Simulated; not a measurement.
`[CH3][GeH]([CH3])[C]#N` + `CCCC` → `[CH3][GeH]([CH3])[CH3]` + `CCCC#N`  (formal exchange of groups at a Ge–C bond)

Calculated with an electronic-structure code (gas phase, PBE0-D4/def2-TZVP geometries, no zero-point term in ΔE). CCSD(T)/CBS is the MP2 limit (def2-TZVPP, def2-QZVPP) plus CCSD(T) − MP2 in def2-TZVPP, frozen cores. DFT in def2-TZVPP. For Ge outer-core shells are correlated without core-valence functions, which leaves a few kJ/mol of doubt a bond. Scalar relativity is left out up to krypton. Each species was taken in one conformer, which may not be the lowest.

| level | ΔE (kJ/mol) |
| --- | --- |
| revPBE-D4 | 7.0 |
| CAM-B3LYP-D4 | 10.4 |
| ωB97M-V | 11.4 |
| SCS-MP2/def2-QZVPP | 15.2 |

**Question.** What does CCSD(T)/CBS give? (Estimate.)

**Answer.** The program gave: +12.9 kJ/mol. The listed levels differ from it by -5.9, -2.5, -1.5, 2.3 kJ/mol.

Largest T1 diagnostic among the species: 0.011.

At CCSD(T), def2-SVP lies +6.4 kJ/mol from the extrapolated value and def2-TZVPP +1.3 kJ/mol. Leaving LDA and LC-ωPBE aside and taking each functional with its dispersion term where it has one, the values, not all of them listed here, spread over 6.9 kJ/mol, from PBE-D4 to B2PLYP. LDA lies −4.5 kJ/mol from PBE without D4.

CCSD(T)/CBS has its own doubt, a few kJ/mol and more with outer-core shells, so smaller differences from it don't rank the levels.

Wall-clock times of runs on species here (12 to 14 atoms): revPBE-D4/def2-TZVPP single point (4 runs), 1.8 to 3 s each; PBE0-D4/def2-TZVP vibrational analysis (4 runs), 2.4 to 3.5 min each. They ran on 2 to 4 threads of Arm Neoverse V1 or Intel Xeon Platinum 8488C (where recorded). Some hosts were shared, so the times are rough. The program was a development build.
